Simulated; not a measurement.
```yaml
crystal:
  periodic: [false, false, false]
  atoms:
    - {symbol: C, position_ang: [0.149984, 0.260544, 1.137759]}
    - {symbol: C, position_ang: [-1.737396, 0.555541, -0.722433]}
    - {symbol: Cl, position_ang: [-1.737396, 0.555541, -0.722433]}
    - {symbol: Se, position_ang: [1.101440, -0.421407, -1.443544]}
    - {symbol: H, position_ang: [1.123882, -0.052601, 1.491473]}
    - {symbol: H, position_ang: [-0.548784, 0.683592, 1.848197]}
    - {symbol: H, position_ang: [0.142477, -1.221897, -2.216088]}
basis:
  gaussian: {orbitals: def2-TZVPP}
magnetization: {spin_polarized: true, initial_magnetization: 2}
hamiltonian: {xc: {name: HSE06}, dispersion: d4}
```

```sh
$ dft run in.yaml --threads 2 --pin off --events-out ev --progress --plain --max-ram 4352MiB
```

How does the program answer? (An estimate is asked.)

The program gave: The input was rejected before any iteration.
```
Error: two nuclei lie on one point
```

HSE06 is defined as in plane-wave codes.
